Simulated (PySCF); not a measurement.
`BrC1CCCCC1`, C6H11Br: shieldings with and without spin–orbit coupling

Atoms are numbered as in `[Br:1][CH:2]1[CH2:3][CH2:4][CH2:5][CH2:6][CH2:7]1`. Each H is labelled by its parent atom. Ha(C3), Ha(C4), Ha(C5), Ha(C6), Ha(C7) are cis to Br1 on the ring; Hb(C3), Hb(C4), Hb(C5), Hb(C6), Hb(C7) are trans to Br1 on the ring.

[PySCF 2.14 with density-fitted X2C routines: GIAO shieldings; PBE/pcJ-1 (dyall-v2z on Br), no solvent, Gaussian nuclear model, PBE0-D3(BJ)/def2-SVP geometry]

Equivalent atoms are averaged.

Isotropic shieldings, without relativity:
```csv
atoms,σ (ppm)
Br1,2138
C2,112.7
C3/C7,139.7
C4/C6,155.6
C5,149.1
H(C2),26.76
Ha(C3)/Ha(C7),29.34
Hb(C3)/Hb(C7),29.57
Ha(C4)/Ha(C6),29.14
Hb(C4)/Hb(C6),29.95
Ha(C5),29.59
Hb(C5),30.10
```

Question: Give the shieldings of the two-component calculation and the changes.

Answer: 
```tsv
atoms	place against the nearest atom past Zn	scalar change	spin change	σ, full (ppm)
Br1	itself	-10	+317	2444
C2	bonded	-1.5	+11.3	122.4
C3/C7	2 bonds away	-0.2	+1.5	141.0
C4/C6	3 bonds away	-0.1	+0.8	156.4
C5	4 bonds away	-0.1	+1.3	150.3
H(C2)	2 bonds away	-0.03	+0.02	26.75
Ha(C3)/Ha(C7)	3 bonds away	-0.02	-0.03	29.30
Hb(C3)/Hb(C7)	3 bonds away	-0.01	+0.13	29.68
Ha(C4)/Ha(C6)	4 bonds away	-0.01	+0.04	29.17
Hb(C4)/Hb(C6)	4 bonds away	-0.01	+0.02	29.97
Ha(C5)	5 bonds away	-0.01	+0.03	29.61
Hb(C5)	5 bonds away	-0.01	-0.01	30.08
```

Scalar change: spin-free X2C less non-relativistic. Spin change: spin–orbit X2C less spin-free X2C; at a heavy nucleus it also holds the spin-dependent field terms, which shield all compounds of the element alike (a few ppm at F already). Among H and C the largest spin change is at C2 (bonded): shielded by 11.3 ppm, so its chemical shift falls against a spin-free estimate.

Question: How much does spin–orbit coupling lower the total energy, and what happens to the HOMO–LUMO gap?

Answer: With screened-nuclear spin–orbit coupling the energy falls by 2.1 eV, nearly all of it in the cores of the heavy atoms; the gap goes from 5.46 to 5.36 eV.

Time and hardware: 3 timed runs behind this (PBE/pcJ-1 Br:dyall-v2z NMR shielding; inputs of 18 atoms) needed 53 s to 2 min of wall time each, on one thread of Arm Neoverse V2 or Intel Xeon Platinum 8488C. The hosts were shared, so the times are rough.
